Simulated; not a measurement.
The numbers below are computed, except where a source is named.
Polarisability of the strontium ion Sr8+, [Ar] 3d10 4s2, at imaginary frequency. Code: a radial shooting solver on a logarithmic mesh with Libxc functionals. Model: scalar-relativistic Kohn-Sham, LB94 model potential, spin-unpolarised, spherical densities, finite nucleus; Fermi nuclear charge, rms radius 4.224 fm. Response by self-consistent Sternheimer equations with the Hartree and adiabatic LDA kernel, the relativistic mass of each level held fixed and spin-orbit coupling left out.

w (hartree)  alpha1(iw) (bohr^3)  alpha2(iw) (bohr^5)
0.00266                    1.607                1.294
0.0143                     1.607                1.294
0.0360                     1.605                1.293
0.0697                     1.600                1.292
0.118                      1.587                1.290
0.186                      1.559                1.284
0.280                      1.502                1.273
0.413                      1.397                1.249
0.605                      1.221                1.202
0.892                     0.9662                1.111
1.35                      0.6717               0.9449
2.12                      0.4115               0.6852
3.59                      0.2328               0.3842
6.94                      0.1207               0.1549
17.5                     0.04071              0.03827

Static values: alpha1 = 1.607 bohr^3 (0.2381 angstrom^3; uncoupled 2.558), alpha2 = 1.294 bohr^5, alpha3 = 1.925 bohr^7. C6 = 2.353, C8 = 12.63, triple-dipole C9 = 2.612 atomic units. One-pole (London) frequency 4 C6 / (3 alpha1^2) = 1.215 hartree, against 5.978 for minus the highest occupied eigenvalue.

The calculation behind this took 0.78 s (wall time) on one thread (processor not recorded).
